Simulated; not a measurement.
Two isomers of C3H7FSi: A = `C[C@@H]1C[Si@@H]1F`, B = `C=CC[SiH2]F`.

Computed with an electronic-structure code on PBE0-D4/def2-TZVP structures; ΔE is electronic, products minus reactants. CBS: MP2 limit from def2 TZ/QZ plus the TZ coupled-cluster correction, frozen cores. Functionals use def2-TZVPP. B3LYP here is the variant with VWN-RPA as its local correlation; programs differ in this. Each species was taken in one conformer, which may not be the lowest.

**Question.** Which is lower in electronic energy at CCSD(T)/CBS, and by how much? (An estimate is asked.)

**Answer.** The program gave: B, by 56.0 kJ/mol.

**Question.** Give E(B) − E(A) in kJ/mol with PBE-D4, ωB97M-V, CCSD(T)/def2-SVP, LDA (SPW92), B3LYP, CCSD/def2-TZVPP, PBE0-D4. (Estimate.)

**Answer.** Computed: PBE-D4 -40.5, ωB97M-V -49.0, CCSD(T)/def2-SVP -60.7, LDA (SPW92) -24.6, B3LYP -62.1, CCSD/def2-TZVPP -58.3, PBE0-D4 -39.5. None reverses the order clearly.

**Question.** Does the order hold for the free energy at 298.15 K (harmonic terms from PBE0-D4)? (Estimate.)

**Answer.** The program gave: Yes: G(B) − G(A) = -66.3 kJ/mol, for one conformer each.

Largest T1 diagnostic: 0.011.

At CCSD(T), def2-SVP lies −4.7 kJ/mol from the extrapolated value and def2-TZVPP −1.0 kJ/mol. Leaving LDA and LC-ωPBE aside and taking each functional with its dispersion term where it has one, the values, not all of them listed here, spread over 25.1 kJ/mol, from BLYP-D4 to PBE0-D4. LDA lies +16.3 kJ/mol from PBE without D4.

Wall-clock times of runs on species here (12 atoms): BLYP-D4/def2-TZVPP single point (2 runs), 2 to 3 s each on 2 to 4 threads; PBE0-D4/def2-TZVP vibrational analysis (2 runs), 81 s to 4.6 min each on 2 to 4 threads, plus one NVIDIA H100 GPU for one of the runs. They ran on AMD EPYC 7R13 or Arm Neoverse V1. The hosts and some GPUs were shared, so the times are rough. The program was a development build.
